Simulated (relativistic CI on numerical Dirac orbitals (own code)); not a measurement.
Radial parameters of Mc87+

Computed by Dirac-Coulomb-Breit CI, KLI orbitals optimised for each configuration, a model potential for QED, unscaled Slater integrals (own radial code, finite nucleus).

Slater integrals F^k, G^k are unscaled and averaged over j, outside the closed core [Ne] 3s2; ζ comes from projecting the Hamiltonian with its Breit term on Σ l·s of the shell.

- 3p6 3d9 4s: ζ(3d) = 1.7294e+06, G^2(3d,4s) = 132660 cm⁻¹; <r>(3d) = 0.1007, <r^2>(3d) = 0.01179, <r>(4s) = 0.1979, <r^2>(4s) = 0.04447 (bohr units).
- 3p6 3d9 4p: ζ(3d) = 1.7301e+06, F^2(3d,4p) = 360730, G^1(3d,4p) = 117540, G^3(3d,4p) = 119360, ζ(4p) = 6.2764e+06 cm⁻¹; <r>(3d) = 0.1007, <r^2>(3d) = 0.01178, <r>(4p) = 0.2127, <r^2>(4p) = 0.05188 (bohr units).
- 3p6 3d9 4d: ζ(3d) = 1.7299e+06, F^2(3d,4d) = 373820, F^4(3d,4d) = 193940, G^0(3d,4d) = 115060, G^2(3d,4d) = 150460, G^4(3d,4d) = 119980, ζ(4d) = 657530 cm⁻¹; <r>(3d) = 0.1007, <r^2>(3d) = 0.01179, <r>(4d) = 0.2137, <r^2>(4d) = 0.05252 (bohr units).

Averages of the first 10 configurations, taken without configuration mixing, which lowers the lowest level and can move excited configurations by several eV; other configurations of the list can lie among them:

| Configuration | Parity | States | Average energy above the lowest level (eV) |
| --- | --- | --- | --- |
| 3p6 3d10 | even | 1 | 1.1 |
| 3p6 3d9 4s | even | 20 | 4315.3 |
| 3p6 3d9 4p | odd | 60 | 5303.5 |
| 3p6 3d9 4d | even | 100 | 6105.0 |
| 3p5 3d10 4s | odd | 12 | 6417.5 |
| 3p6 3d8 4s2 | even | 45 | 8687.3 |
| 3p6 3d9 4f | odd | 140 | 6512.4 |
| 3p6 3d8 4s 4p | odd | 540 | 9665.8 |
| 3p5 3d10 4p | even | 36 | 7406.4 |
| 3p6 3d8 4s 4d | even | 900 | 10473.5 |

Time and hardware: the calculation behind this took 0.85 s of wall time on one thread (processor not recorded).
